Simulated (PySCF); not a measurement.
CH₄N, charge -1, singlet, at a GFN2-xTB geometry (a state made from the parent by changing its charge), with bond 4-1 at 2.4 times its length.

The PySCF input:
```python
from pyscf import gto, scf, mcscf
import numpy

mol = gto.M(
    atom='''
C    -0.547128    0.143538    0.123535
N     0.699881   -0.298252   -0.239867
H    -0.822977    0.176845    1.271720
H    -2.395435   -1.441109   -0.936617
H    -0.879721    1.229217   -0.202372
H     1.403557    0.337205    0.186706
''',
    basis='cc-pvdz',
    charge=-1,
    spin=0,
    verbose=4,
)

mf = scf.RHF(mol)
mf.kernel()
mc = mcscf.CASSCF(mf, 6, 4)
mc.fix_spin_(ss=0.0)
mc.kernel()
occ = numpy.linalg.eigvalsh(mc.fcisolver.make_rdm1(mc.ci, mc.ncas, mc.nelecas))[::-1]
ss = mc.fcisolver.spin_square(mc.ci, mc.ncas, mc.nelecas)[0]
print('natural occupations', occ.round(4), ' <S^2>', round(ss, 4))
```

Question: What does this run give for the nuclear repulsion energy, total energy, SCF-reference HOMO energy, SCF-reference HOMO-LUMO gap, number of basis functions, SCF-reference Mulliken (on the basis functions themselves) charges in atom order?

Answer: 
- nuclear repulsion energy = 33.5977 Eh
- total energy = -94.4327 Eh
- SCF-reference HOMO energy = -1.56 eV
- SCF-reference HOMO-LUMO gap = 8.18 eV
- number of basis functions = 48
- SCF-reference Mulliken (on the basis functions themselves) charges in atom order = C1 0.23, N2 -0.60, H3 -0.02, H4 -0.66, H5 -0.02, H6 0.06
